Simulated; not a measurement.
A nudged elastic band was laid between two geometries of CH6BClOSi (11 atoms, charge 0, multiplicity 1).

The calculation used RKS PBE0-D4/6-31G.

| Property | Result |
| --- | --- |
| movable images | 5 |
| climbing image | yes |
| spring | 5.0 eV/Å² |
| optimiser | quadratic models (default) |
| start path | IDPP |
| force threshold | 0.03 eV/Å |
| iteration limit | 40 |
| end points | relaxed |

Image 0:

```xyz
11
Properties=species:S:1:pos:R:3
B -0.644 1.547 0.060
C -0.389 0.023 0.336
O -1.300 -0.649 1.047
Si 1.238 -0.877 -0.213
Cl -1.221 0.624 -1.733
H -1.611 2.035 0.559
H 0.316 2.212 -0.194
H -1.204 -1.623 1.054
H 2.101 -0.925 1.018
H 1.905 -0.137 -1.319
H 0.874 -2.287 -0.594
```

Image 6:

```xyz
11
Properties=species:S:1:pos:R:3
B -0.589 1.291 0.896
C -0.503 -0.053 0.088
O -1.647 -0.649 -0.264
Si 1.183 -0.922 -0.307
Cl -0.201 1.923 -1.066
H -1.675 1.672 1.206
H 0.371 1.585 1.546
H -1.566 -1.382 -0.908
H 2.310 0.047 -0.217
H 1.066 -1.552 -1.668
H 1.315 -2.018 0.715
```

Which bonds break or form, and what moves?

No bond is made or broken. The dihedral O3–C2–Si4–H10 goes from 162 to 39°. The two ends are copies of one structure, up to a mirror image or an exchange of like atoms.

What energy profile does the band end with?

It converged. The highest image is number 3 of 0 to 6, 0.076 eV above the ends, which have the same energy within 2 meV. A vibrational analysis at the climbing image gives one clearly imaginary mode, 129i cm⁻¹: a first-order saddle point. Limits of this set-up: no polarisation functions.

```
image  path coordinate (Å)  energy (eV)  dihedral O3–C2–Si4–H10 (°)
    0                 0.00        0.000                         162
    1                 0.75        0.017                         142
    2                 1.49        0.054                         121
    3                 2.24        0.076                         100
    4                 2.97        0.056                          79
    5                 3.70        0.017                          59
    6                 4.43        0.000                          39
```

What is the geometry of the highest image?


```xyz
11
Properties=species:S:1:pos:R:3
B -0.586 1.456 0.611
C -0.474 -0.049 0.179
O -1.582 -0.793 0.217
Si 1.217 -0.909 -0.279
Cl -0.605 1.601 -1.467
H -1.644 1.817 1.027
H 0.425 1.975 0.983
H -1.511 -1.689 -0.171
H 2.254 -0.392 0.664
H 1.602 -0.696 -1.705
H 0.970 -2.379 -0.040
```

What are the harmonic wavenumbers there?

129i, 127, 147, 241, 348, 393, 440, 565, 610, 635, 687, 764, 854, 867, 903, 915, 987, 1049, 1210, 1285, 1409, 2157, 2232, 2253, 2618, 2717, 3610 cm⁻¹.

The band took 6 iterations and of the order of 2.2 core-minutes.

Time of the run: 2.2 min on 1 thread of Arm Neoverse V2 (shared host), peak memory 0.15 GiB.
